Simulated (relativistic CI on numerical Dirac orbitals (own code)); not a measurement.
**Electric-dipole transitions in Bh XXXIV**

Calculated at this level of theory: Dirac-Coulomb-Breit CI, KLI orbitals optimised for each configuration, model QED (radiative potential, 1s self-energy scaled to tabulated hydrogen-like ionisation energies), unscaled Slater integrals (own radial code, finite nucleus).

CI space (outside the closed core [Kr] 4d10 4f14): 5s²5p⁶5d⁶, 5s²5p⁶5d⁵5f, 5s²5p⁵5d⁷, 5s²5p⁶5d⁵6s, 5s²5p⁶5d⁵5g, 5s²5p⁵5d⁶5f, 5s5p⁶5d⁷, 5s²5p⁶5d⁴5f6s, 5s²5p⁶5d⁵6p, 5s²5p⁵5d⁶5g, 5s5p⁶5d⁶5f, 5s²5p⁶5d⁴6s6p, 5s²5p⁶5d⁵7s, 5s5p⁶5d⁶6s, 5p⁶5d⁷6p, 5s²5p⁶5d⁴6s², 5s²5p⁶5d³5f6s², 5s²5p⁶5d³5g6s², 5s²5p⁵5d⁴5f6s², 5p⁶5d⁸, 5p⁵5d⁹, 5p⁵5d⁸5f. Double excitations out of closed p, d and f shells are left out; levels of such configurations are missing from the list, as are those of other unlisted configurations, and high levels can miss mixing partners. These lack a partner that the ground configuration has and come out too high: 5s²5p⁵5d⁶5g.

```
λ vac (Å)               Lower                   Upper   A (s⁻¹)  E lower (cm⁻¹)  E upper (cm⁻¹)
   50.531   5s²5p⁶5d⁶ ³F4 [1]  5s²5p⁶5d⁵5f ³G°5 [236]  6.41e+11               0         1978986
   50.640   5s²5p⁶5d⁶ ⁵D3 [4]  5s²5p⁶5d⁵5f ⁵D°2 [400]  5.69e+12          211171         2185878
   50.661   5s²5p⁶5d⁶ ³F4 [1]  5s²5p⁶5d⁵5f ³F°4 [233]  6.43e+12               0         1973908
   50.670   5s²5p⁶5d⁶ ³P2 [2]  5s²5p⁶5d⁵5f ³D°3 [249]  6.04e+12           19995         1993550
   50.676   5s²5p⁶5d⁶ ³F4 [1]  5s²5p⁶5d⁵5f ³G°5 [232]  4.41e+12               0         1973321
   50.696   5s²5p⁶5d⁶ ³P2 [2]  5s²5p⁶5d⁵5f ³D°2 [247]  1.55e+12           19995         1992547
   50.750   5s²5p⁶5d⁶ ³P2 [2]  5s²5p⁶5d⁵5f ³P°1 [245]  6.67e+12           19995         1990431
   50.826   5s²5p⁶5d⁶ ³P0 [3]  5s²5p⁶5d⁵5f ³D°1 [290]  2.62e+12           72398         2039896
   50.831   5s²5p⁶5d⁶ ⁵D3 [4]  5s²5p⁶5d⁵5f ³F°4 [394]  2.35e+12          211171         2178465
   50.836   5s²5p⁶5d⁶ ³F4 [1]  5s²5p⁶5d⁵5f ³G°5 [227]  1.41e+12               0         1967119
   50.849   5s²5p⁶5d⁶ ³F4 [1]  5s²5p⁶5d⁵5f ⁵F°4 [224]  4.79e+11               0         1966622
   50.868   5s²5p⁶5d⁶ ³P2 [2]  5s²5p⁶5d⁵5f ³P°2 [241]  1.53e+12           19995         1985878
   50.885   5s²5p⁶5d⁶ ³P2 [2]  5s²5p⁶5d⁵5f ³D°2 [240]  3.35e+12           19995         1985224
   50.892   5s²5p⁶5d⁶ ³F4 [1]  5s²5p⁶5d⁵5f ³D°3 [222]  6.10e+12               0         1964936
   50.894   5s²5p⁶5d⁶ ⁵D3 [4]  5s²5p⁶5d⁵5f ⁵D°3 [391]  1.08e+12          211171         2176022
   50.900   5s²5p⁶5d⁶ ⁵D4 [5]  5s²5p⁶5d⁵5f ³F°4 [394]  1.72e+12          213847         2178465
   50.964   5s²5p⁶5d⁶ ⁵D4 [5]  5s²5p⁶5d⁵5f ⁵D°3 [391]  3.87e+12          213847         2176022
   51.001   5s²5p⁶5d⁶ ³P0 [3]  5s²5p⁶5d⁵5f ³D°1 [285]  2.40e+12           72398         2033147
   51.186   5s²5p⁶5d⁶ ⁵D4 [5]  5s²5p⁶5d⁵5f ³G°5 [387]  3.92e+12          213847         2167503
   51.248   5s²5p⁶5d⁶ ⁵D1 [6]  5s²5p⁶5d⁵5f ³P°0 [392]  6.00e+12          225039         2176345
   51.412   5s²5p⁶5d⁶ ⁵D3 [4]  5s²5p⁶5d⁵5f ³G°4 [381]  9.18e+11          211171         2156241
   51.439   5s²5p⁶5d⁶ ³G5 [7]  5s²5p⁶5d⁵5f ³H°6 [395]  1.50e+12          234788         2178835
   51.467   5s²5p⁶5d⁶ ³H6 [8]  5s²5p⁶5d⁵5f ³H°6 [395]  4.46e+12          235855         2178835
   51.639   5s²5p⁶5d⁶ ⁵D3 [4]  5s²5p⁶5d⁵5f ⁵P°3 [378]  1.81e+12          211171         2147681
   51.711   5s²5p⁶5d⁶ ⁵D4 [5]  5s²5p⁶5d⁵5f ⁵P°3 [378]  9.23e+11          213847         2147681
   51.769   5s²5p⁶5d⁶ ³H6 [8]  5s²5p⁶5d⁵5f ³G°5 [387]  1.40e+12          235855         2167503
   52.044   5s²5p⁶5d⁶ ³G5 [7]  5s²5p⁶5d⁵5f ³G°4 [381]  1.35e+12          234788         2156241
   55.912   5s²5p⁶5d⁶ ³H6 [8]  5s²5p⁶5d⁵5f ³G°5 [276]  5.79e+11          235855         2024364
   58.985  5s²5p⁶5d⁶ ¹I6 [21]  5s²5p⁶5d⁵5f ¹H°5 [389]  9.36e+11          476055         2171411
   62.192   5s²5p⁶5d⁶ ³F4 [1]   5s²5p⁶5d⁵5f ³G°5 [56]  2.70e+11               0         1607919
```

Terms are leading LS components. Brackets give the number of a level in order of energy, since labels repeat. The list gives strong lines, with weight on those to low levels, without lines whose two gauges differ by over a factor of 2.5, among the lowest 400 of 10701 levels, so that lines to higher ones, which can be the strongest, are missing. Levels whose partners in the same complex of configurations lie outside the list can be far off, and so can their lines. Rates are taken at the computed energies, electric ones in the length gauge.

At this charge energies of transitions that change n are usually good to better than 1 %, and those within a shell (Δn = 0) to a few per cent. Terms inside the open d or f shell come out 10 to 20 % too wide with unscaled integrals.

LS names give the leading component of a level, which can be under half, so a name can repeat, a term be missing and a line seem to break the LS rules.

Cost: the calculation behind this took 19 s (wall time) on one thread of Arm Neoverse V1. The host was shared, so the time is rough.
